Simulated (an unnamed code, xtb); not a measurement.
# C2FLiZn: which of two structures lies lower

We compare X, `[Li][C]#[C][Zn][F]`, a singlet, with Y, a singlet given by its coordinates. Both are isolated molecules in the gas phase, relaxed with B3LYP-D3(BJ)/def2-SVP.

X (Å):

```yaml
atoms:
  - { symbol: C, position_ang: [0.0000, 0.0000, -1.4566] }
  - { symbol: C, position_ang: [0.0000, 0.0000, -0.2160] }
  - { symbol: F, position_ang: [0.0000, 0.0000, 3.3832] }
  - { symbol: Li, position_ang: [0.0000, 0.0000, -3.3440] }
  - { symbol: Zn, position_ang: [0.0000, 0.0000, 1.6333] }
```

Y (Å):

| atom | x (Å) | y (Å) | z (Å) |
| --- | --- | --- | --- |
| C | -0.5211 | -0.0950 | 2.0949 |
| C | 0.4382 | -0.6615 | 1.4799 |
| F | 0.8609 | 1.2777 | -0.7530 |
| Li | 1.5700 | -0.2839 | -0.1833 |
| Zn | -0.3122 | 1.1875 | 0.7014 |

Close contacts (Å): C1–C2 1.27, C1–Zn5 1.91, C2–Li4 2.05, C2–Zn5 2.14, F3–Li4 1.81, F3–Zn5 1.87, Li4–Zn5 2.55.

Energies in hartree; the thermal terms are from B3LYP-D3(BJ)/def2-SVP harmonic frequencies (ideal gas, rigid rotor, one conformer each, 298.15 K, 1 atm) and include the zero-point energy:

|  | X | Y |
| --- | --- | --- |
| E, CCSD(T)/def2-TZVP | −1961.706162 | −1961.685970 |
| zero-point energy | 0.011204 | 0.011125 |
| H(298 K) − E | 0.018843 | 0.017819 |
| G(298 K) − E | −0.017891 | −0.018289 |

**Question.** Work out ΔE, ΔE₀, ΔH and ΔG for X → Y in kJ/mol (1 Eh = 2625.50 kJ/mol) and the equilibrium ratio [Y]/[X].

**Answer.** 1. ΔE = −1961.685970 − (−1961.706162) = +0.020192 Eh = +53.01 kJ/mol.
2. ΔE₀ = ΔE + ΔZPE = +0.020192 + (−0.000079) Eh = +52.81 kJ/mol.
3. ΔH = ΔE + (−0.001024) Eh = +50.33 kJ/mol.
4. ΔG = ΔE + (−0.000398) Eh = +51.97 kJ/mol, so ΔS = (ΔH − ΔG)/T = −5.5 J/(mol K).
5. kT = 0.9442 mEh, so K = [Y]/[X] = exp(−ΔG/kT) = exp(−20.96) ≈ 7.9 × 10^−10.

Structure X is favoured at this temperature. An error of 4 kJ/mol in ΔG would change K by a factor of 5. Mirror images and further conformers aren't counted.

Other levels gave ΔE = +24.6 (B3LYP-D3(BJ)/def2-SVP); +59.1 (HF/def2-TZVP); +62.8 (MP2/def2-TZVP) kJ/mol. The correlated steps freeze 8 core orbitals; the last core shell of Li and Zn is correlated, in a basis made for valence electrons. Programs: unnamed code.

Hardware: 12 runs behind this (inputs of 5 atoms), on one thread of Intel Xeon at 2.5 GHz (Skylake/Cascade Lake). The unnamed code was a development build.
